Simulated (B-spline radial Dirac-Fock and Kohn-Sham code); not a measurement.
# Scattering functions of Db⁴⁺

System: the Db⁴⁺ ion, configuration [Rn] 5f14 6d1 (predicted ground configuration).

The computed values come from a B-spline atomic structure program: relativistic Hartree-Fock (Dirac-Fock) wave functions, averaged over the configuration. f₀ is the Fourier transform of the spherical electron density, S the Waller-Hartree incoherent function, and s = sin θ/λ.

```csv
s (Å⁻¹),f₀,S
0,101.000,0.000
0.07,99.438,1.596
0.09,98.459,2.536
0.11,97.277,3.612
0.13,95.918,4.781
0.16,93.601,6.620
0.2,90.135,9.083
0.25,85.468,12.019
0.3,80.720,14.762
0.37,74.337,18.368
0.46,67.006,22.718
0.56,60.169,27.164
0.69,53.059,32.400
0.86,45.974,38.525
1.05,40.016,44.505
1.3,34.052,51.298
1.59,28.540,57.621
1.96,22.831,63.439
2.41,17.864,68.818
2.97,14.356,74.445
3.66,11.986,79.993
4.5,9.651,84.681
5.54,7.242,88.490
```

f₀ starts at the number of electrons, 101, and has fallen to half at s ≈ 0.75 Å⁻¹. The sum of ⟨r²⟩ over the electrons is 44.33 bohr².
